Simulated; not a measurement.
Candidate structures and what became of them. SiHCl. Multiplicity 1 throughout.

Calculation: r2SCAN0/def2-TZVP, restricted.

|  | start | first stationary point | final structure | point group | ΔE (kcal/mol) |
|---|---|---|---|---|---|
| A | bent 120 | minimum | same bonds, bent, 95° | Cs | 0.0 |
| B | bent 150 | minimum | same bonds, bent, 95° | Cs | 0.0 |
| C | linear | saddle of order 2 (C∞v; linear; against the end: Cl–Si 2.35 against 2.07 Å; H–Si 1.66 against 1.52 Å; sorted bond angles differing by up to 85°) | same bonds, bent, 95° | Cs | 0.0 |
| D | bent 90 | minimum | same bonds, bent, 95° | Cs | 0.0 |

A symmetric start tends to keep its symmetry and may stop on a saddle point; such points were followed down their imaginary modes. ΔE is the electronic energy of the final structure above the lowest one found. Bonds are judged by distance (1.2 times the sum of covalent radii, 1.32 for bridging hydrogen, 1.5 where pieces are held stiffly; atoms across a flat four-ring of two O, N, S or halogen bridges, and doubly bridged s-block atoms, are not joined). These are local relaxations, not a global search.
